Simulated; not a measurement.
Values are calculated unless marked as measured or tabulated.
Problem. The table gives one normalised radial function P(r) = r R(r) (large component) of Lr45+ in [Kr] 4d10 4f12 (r in bohr). Level of theory: Dirac Kohn-Sham, LDA (Slater exchange, Perdew-Wang correlation), spin-unpolarised, spherical densities, finite nucleus; open shells are shared between the two j in proportion to 2j + 1; Fermi nuclear charge, rms radius 5.95 fm (estimated from 0.836 A^(1/3) + 0.57 fm) (a radial shooting solver on a logarithmic mesh with Libxc functionals).

| r | P |
|---|---|
| 0.0007179 | 0.0808 |
| 0.0009274 | 0.0996 |
| 0.001188 | 0.1222 |
| 0.001535 | 0.1515 |
| 0.001983 | 0.1886 |
| 0.002562 | 0.2360 |
| 0.003309 | 0.2965 |
| 0.004274 | 0.3731 |
| 0.005477 | 0.4651 |
| 0.007075 | 0.5794 |
| 0.00914 | 0.7096 |
| 0.01181 | 0.8436 |
| 0.01525 | 0.9546 |
| 0.0197 | 0.9960 |
| 0.02545 | 0.9013 |
| 0.03261 | 0.6129 |
| 0.04212 | 0.0801 |
| 0.05441 | -0.6169 |
| 0.07029 | -1.2302 |
| 0.0908 | -1.3694 |
| 0.1173 | -0.7242 |
| 0.1503 | 0.5363 |
| 0.1942 | 1.8257 |
| 0.2508 | 2.3032 |
| 0.324 | 1.7931 |
| 0.4185 | 0.8978 |
| 0.5406 | 0.2740 |
| 0.6927 | 0.0488 |
| 0.8948 | 0.0039 |
| 1.156 | 0.0001 |
| 1.493 | 0.0000 |

Which n and l does it have? It may be an empty orbital.

Solution. n = 4, l = 1: the number of nodes gives n - l - 1 = 2, the rise at small r points to l (for j = l - 1/2 the large component starts outside the nucleus as r^gamma with gamma = sqrt(l^2 - (Z/c)^2) = 0.66 and the r^(l+1) term takes over further out; the orbital of l - 1 with the same j starts with the same power, but with a larger coefficient, and does not steepen), and the extent must fit the shell. The curve is that of 4p1/2; the two j differ most near the nucleus, where j = l - 1/2 has the larger amplitude, and in heavy atoms j = l - 1/2 is also the more compact. 4p1/2: eigenvalue -3578.7 eV, 2 radial nodes at r = 0.0435, 0.136 bohr, <r> = 0.257 bohr, 90 % of the charge inside 0.371 bohr.

The run behind this took 0.16 s (wall time) on one thread of Arm Neoverse N1. The host was shared with other jobs.
